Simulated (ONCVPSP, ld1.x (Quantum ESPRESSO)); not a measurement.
**Hardness and transferability of assorted potentials**

Generated with ld1.x 7.5 (TM, RRKJ, ultrasoft, PAW), atompaw 4.2 or ONCVPSP 4.0.1. The cutoff is in Ry: for ld1.x and atompaw files where the sum of valence levels is converged to 10 mRy in a Bessel basis, for ONCV files where the hardest occupied wave has 1 mHa per electron of residual kinetic energy. The error is the largest all-electron minus pseudo excitation energy over each file’s own test configurations (ionisations up to +4, promotions, holes and added fractions of an electron), all of which were solved. The labels leave out finer settings (local radius, basis sizes, second energies), which also bear on the numbers. Spin-polarised tests are not counted. The rows are a selection from randomly drawn settings: files with unsolved tests, undetermined cutoffs or missed reference levels are left out.

A true bound ghost makes a file unfit for plane-wave use even where its test errors are small: the radial tests pick states by their node count and pass the ghost by.

```tsv
element	potential	cutoff (Ry)	largest error (meV)	bound ghosts
C	ONCV, PBEsol, scalar-relativistic, rc 1.25/1.75/1.80 (spd), local smoothed, core correction yes, reference 2s1.75 2p2.25, qcut 4.6/6.4/5.7, projectors 1/1/2	101	+230	none
K	ONCV, PBEsol, non-relativistic, rc 2.40/1.55/2.35 (spd), local smoothed, core correction no, reference 3s2 3p6 4s1, qcut 5.6/10.7/4.1, projectors 2/2/1	43	+19	none
Ag	ultrasoft, PBE, scalar-relativistic, rc 2.95/2.95/1.15 (spd), local smoothed, core correction yes, reference 4d10 5s1 5p0	80	-294	s
Cd	ONCV, PBE, fully relativistic, rc 1.35/0.95/1.40/1.50 (spdf), local smoothed, core correction no, reference 4s2 4p6 4d10 5s2, qcut 11.7/8.1/13.6/6.4, projectors 2/3/1/2	316	+3.5	none
Ce	ONCV, PBE, scalar-relativistic, rc 2.65/2.75/3.80/1.40 (spdf), local f, core correction no, reference 4f1 5s2 5p6 5d1 6s2, qcut 4.9/5.6/4.8/13.6, projectors 2/2/3/0	140	+438	s, p
Lu	ONCV, PBE, scalar-relativistic, rc 2.05/1.45/3.15/0.90 (spdf), local smoothed, core correction no, reference 4f14 5s2 5p6 5d1 6s1.5, qcut 5.5/5.6/5.1/20.7, projectors 3/3/2/2	345	-182	s, p, d
Np	ONCV, PBE, scalar-relativistic, rc 2.62/3.22/4.44/2.16 (spdf), local smoothed, core correction yes, reference 5f4 6s2 6p6 6d1 7s1.75 7p0.25, qcut 6.5/4.7/4.7/7.5, projectors 2/2/2/2	48	+46	s
```

(1) Fill in the row for Co: ONCV, PBEsol, scalar-relativistic, rc 2.40/2.30/1.40 (spd), local smoothed, core correction no, reference 3d7 4s2, qcut 2.4/4.3/12.8, projectors 2/2/2.

(2) Fill in the row for Be: ONCV, PBE, scalar-relativistic, rc 0.65/3.25/2.85 (spd), local smoothed, core correction no, reference 1s2 2s1 2p1, qcut 22.7/5.1/3.7, projectors 2/1/3.

Answers

(1) cutoff 114 Ry, largest error +9.0 meV, bound ghosts: none.

(2) cutoff 321 Ry, largest error +76 meV, bound ghosts: none.

Timing: 9 timed runs behind this needed 2.4 to 11 s of wall time each (median 5.4 s), on one thread (processor not recorded).
